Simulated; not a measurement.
The numbers below are computed, except where a source is named.
Q: Ts4+, 113 electrons, occupied as [Rn] 5f14 6d(3/2: 3, 5/2: 6) 7s2 7p(1/2: 2, 3/2: 0) (not the ground configuration). Code: a radial shooting solver on a logarithmic mesh with Libxc functionals. Model: Dirac Kohn-Sham, relativistic LDA (MacDonald-Vosko exchange, VWN5 correlation), spin-unpolarised, spherical densities, finite nucleus; Fermi nuclear charge, rms radius 6.13 fm (estimated from 0.836 A^(1/3) + 0.57 fm). Some entries of the table are withheld. Estimate them.

| orbital | occ. | eigenvalue (hartree) | <r^2> (bohr^2) |
|---|---|---|---|
| 1s1/2 | 2 | -7870.686 | 0.0001214 |
| 2s1/2 | 2 | -1637.434 | 0.001706 |
| 2p1/2 | 2 | -1602.764 | 0.001069 |
| 2p3/2 | 4 | -1098.473 | 0.002213 |
| 3s1/2 | 2 | (1) | 0.01140 |
| 3p1/2 | 2 | -427.1461 | 0.009827 |
| 3p3/2 | 4 | -303.9891 | 0.01579 |
| 3d3/2 | 4 | (2) | (3) |
| 3d5/2 | 6 | (4) | (5) |
| 4s1/2 | 2 | -131.6024 | 0.05118 |
| 4p1/2 | 2 | -122.3234 | 0.04914 |
| 4p3/2 | 4 | -86.65132 | 0.07279 |
| 4d3/2 | 4 | -72.00901 | 0.06838 |
| 4d5/2 | 6 | -66.50961 | 0.07491 |
| 4f5/2 | 6 | (6) | (7) |
| 4f7/2 | 8 | (8) | (9) |
| 5s1/2 | 2 | -37.14968 | 0.1943 |
| 5p1/2 | 2 | -32.84279 | 0.1991 |
| 5p3/2 | 4 | -22.23250 | 0.2900 |
| 5d3/2 | 4 | -15.90731 | 0.3197 |
| 5d5/2 | 6 | -14.44674 | 0.3499 |
| 6s1/2 | 2 | (10) | 0.7601 |
| 6p1/2 | 2 | -7.30660 | 0.8415 |
| 5f5/2 | 6 | -6.83320 | 0.4423 |
| 5f7/2 | 8 | -6.49626 | 0.4629 |
| 6p3/2 | 4 | -4.80147 | 1.289 |
| 6d3/2 | 3 | -2.76279 | 1.839 |
| 6d5/2 | 6 | -2.51905 | 2.059 |
| 7s1/2 | 2 | -2.27559 | 3.527 |
| 7p1/2 | 2 | -1.80137 | 4.352 |
| 7p3/2 | 0 | -1.37146 | 6.617 |

A: 
(1) 3s1/2 eigenvalue (hartree): -445.3704
(2) 3d3/2 eigenvalue (hartree): -274.3446
(3) 3d3/2 <r^2> (bohr^2): 0.01147
(4) 3d5/2 eigenvalue (hartree): -254.4111
(5) 3d5/2 <r^2> (bohr^2): 0.01296
(6) 4f5/2 eigenvalue (hartree): -47.25003
(7) 4f5/2 <r^2> (bohr^2): 0.06300
(8) 4f7/2 eigenvalue (hartree): -45.60003
(9) 4f7/2 <r^2> (bohr^2): 0.06583
(10) 6s1/2 eigenvalue (hartree): -8.98022

Time and hardware: the run behind this took 0.33 s (wall time) on one thread (processor not recorded).
